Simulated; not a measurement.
The gradient vanishes at this geometry of BH3N.

```xyz
5

B      0.8338    -0.1812     0.3875
N     -0.4990     0.0199     0.0816
H      1.7287    -0.0400    -0.3857
H     -0.8211     0.3058    -0.8328
H     -1.2425    -0.1046     0.7496
```
Charge 0, spin multiplicity 2.

Q: Is this stationary point a minimum or a saddle point for frozen-core MP2/def2-TZVP, unrestricted? Give the evidence from the Hessian.

A: Minimum. Harmonic wavenumbers (cm⁻¹): 604, 758, 858, 1084, 1337, 1628, 2687, 3562, 3678. At this point <S²> of the reference = 0.76.
